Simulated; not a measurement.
A set of 12 reactions (substitution), with CCSD(T)/CBS values in kJ/mol:

```json
{"reaction": "`C[BH][GeH2][CH3]` + `C[NH][AlH][Cl]` → `C[N](C)[AlH][Cl]` + `[BH2][GeH2][CH3]`", "ΔE": "80.1"}
{"reaction": "`CC[SiH2]O[SiH3]` + `[CH3][SbH][SH]` → `C[S][SbH][CH3]` + `C[SiH2]O[SiH3]`", "ΔE": "0.1"}
{"reaction": "`[CH3][GaH][CH2]O` + `BCO` → `BCOCO` + `[CH3][GaH2]`", "ΔE": "6.1"}
{"reaction": "`C[SiH](F)[SiH2]Cl` + `CBBO` → `CBBOC` + `F[SiH2][SiH2]Cl`", "ΔE": "101.6"}
{"reaction": "`N[CH2][GeH]([F])[SH]` + H₂S → `NCS` + `[F][GeH2][SH]`", "ΔE": "41.1"}
{"reaction": "`F[Si](F)(F)CS` + `O[SiH2]O` → `O[SiH2]OCS` + `F[SiH](F)F`", "ΔE": "76.4"}
{"reaction": "`BN(C)C=C` + `C1=CN1` → `C=CN1C=C1` + `BNC`", "ΔE": "11.4"}
{"reaction": "`C[SiH2][SiH](C)Cl` + `CBN` → `CBNC` + `C[SiH2][SiH2]Cl`", "ΔE": "80.2"}
{"reaction": "`CC[O][Zn][Cl]` + `[NH2][AlH][OH]` → `C[O][AlH][NH2]` + `C[O][Zn][Cl]`", "ΔE": "78.2"}
{"reaction": "`CCC(C)CS` + `C[S][Sn][SH]` → `C[S][Sn][S]C` + `CCCCS`", "ΔE": "39.5"}
{"reaction": "`BCOC(F)F` + `[OH][AlH][Cl]` → `BC[O][AlH][Cl]` + `OC(F)F`", "ΔE": "4.6"}
{"reaction": "`ClBC[O][GeH3]` + H₂Te → `[GeH3][O]C[TeH]` + `BCl`", "ΔE": "33.3"}
```

Gas-phase electronic energies from the program, PBE0-D4/def2-TZVP geometries. CCSD(T)/CBS adds triple-zeta CCSD(T) − MP2 to the extrapolated MP2 energy (def2 sets, frozen cores). This one scheme is used for every species. DFT in def2-TZVPP. B3LYP here is the variant with VWN-RPA as its local correlation; programs differ in this. def2 core potentials past Kr. For Ga, Ge, Sb, Sn, Te outer-core shells are correlated without core-valence functions, which leaves a few kJ/mol of doubt a bond. Scalar relativity is left out up to krypton. Each species was taken in one conformer, which may not be the lowest. Close contacts that the SMILES don't draw, and that count in the energies: O···B 1.68 Å in `BCO`.

Task: Give the mean, mean absolute and largest difference (level minus CCSD(T)/CBS, kJ/mol) for: PBE-D4, r2SCAN-D4, ωB97X-V, B2PLYP, r2SCAN, B3LYP, MP2/def2-TZVPP, SCS-MP2/def2-TZVPP, CCSD(T)/def2-TZVPP, HF/def2-QZVPP, MP2/def2-QZVPP, SCS-MP2/def2-QZVPP, HF/CBS(def2), MP2/CBS(def2). (An estimate is asked.)

Result: the program gave:
```csv
level,mean,mean absolute,largest
PBE-D4,-2.1,4.1,-6.7
r2SCAN-D4,-0.5,3.4,9.1
ωB97X-V,-2.6,4.9,-13.1
B2PLYP,-3.2,3.9,-9.3
r2SCAN,-0.7,3.5,9.0
B3LYP,-5.3,6.7,-14.1
MP2/def2-TZVPP,1.4,2.0,4.5
SCS-MP2/def2-TZVPP,-2.3,2.5,-4.7
CCSD(T)/def2-TZVPP,-0.6,2.4,4.8
HF/def2-QZVPP,-9.9,11.9,-56.2
MP2/def2-QZVPP,1.5,2.8,6.1
SCS-MP2/def2-QZVPP,-2.0,2.0,-3.8
HF/CBS(def2),-10.0,12.0,-56.3
MP2/CBS(def2),2.0,3.7,7.9
```

The largest T1 diagnostic in the set is 0.016, for `C[S][Sn][SH]` (customary mark 0.02).

CCSD(T)/CBS is a level of theory with its own doubt, and the functionals carry their triple-zeta basis error, so these figures describe this set and don't rank the functionals.

Wall-clock times of runs on species here (3 to 18 atoms): PBE-D4/def2-TZVPP single point (48 runs), 0.2 to 7 s each on 2 to 4 threads, plus one NVIDIA H100 GPU for 4 of the runs; wB97X-V/def2-TZVPP single point (48 runs), 0.45 to 19 s each on 2 to 4 threads, plus one NVIDIA H100 GPU for 4 of the runs; CCSD(T)/def2-QZVPP single point (10 runs), 3 s to 3.2 min each on 2 threads, plus one NVIDIA H100 GPU for 6 of the runs; PBE0-D4/def2-TZVP vibrational analysis (33 runs), 1.5 s to 7.8 min each on 2 to 4 threads, plus one NVIDIA H100 GPU for one of the runs. They ran on various AMD EPYC, Arm Neoverse and Intel Xeon processors (where recorded). Some hosts and some GPUs were shared, and the program was a development build.
